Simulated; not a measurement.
Computed with an electronic-structure code on PBE0-D4/def2-TZVP structures; ΔE is electronic, products minus reactants. CCSD(T)/CBS adds triple-zeta CCSD(T) − MP2 to the extrapolated MP2 energy (def2 sets, frozen cores). Functionals use def2-TZVPP. For Ga outer-core shells are correlated without core-valence functions, which leaves a few kJ/mol of doubt a bond. Scalar relativity is left out up to krypton. Each species was taken in one conformer, which may not be the lowest.

`BN(C)CC` + `[SiH3][GaH][SH]` → `B[S][GaH][SiH3]` + ethylmethylamine  (ligand exchange at a B–N bond)

| species | revPBE-D4 energy (Eh) |
| --- | --- |
| `BN(C)CC` | -200.00160 |
| `[SiH3][GaH][SH]` | -2615.33834 |
| `B[S][GaH][SiH3]` | -2640.79838 |
| `CCNC` | -174.51525 |

**Question.** Work out ΔE.

**Answer.** ΔE = (-2640.79838) + (-174.51525) − (-200.00160) − (-2615.33834) = 0.02631 Eh = +69.1 kJ/mol. CCSD(T)/CBS gives +73.2 kJ/mol.

Largest T1 diagnostic among the species: 0.014.

In def2-TZVPP, CCSD(T) changes the Hartree–Fock value by +9.4 kJ/mol (the triples alone add +0.6 kJ/mol) and MP2 changes it by +8.0 kJ/mol. At CCSD(T), def2-SVP lies +7.6 kJ/mol from the extrapolated value and def2-TZVPP +0.2 kJ/mol.

Wall times of runs on species here: PBE0-D4/def2-TZVP vibrational analysis (4 runs), 69 s to 17 min each. They ran on 2 to 4 threads of various AMD EPYC and Intel Xeon processors (where recorded), plus one NVIDIA H100 GPU for one of the runs. Some shared hosts and GPUs; development build.
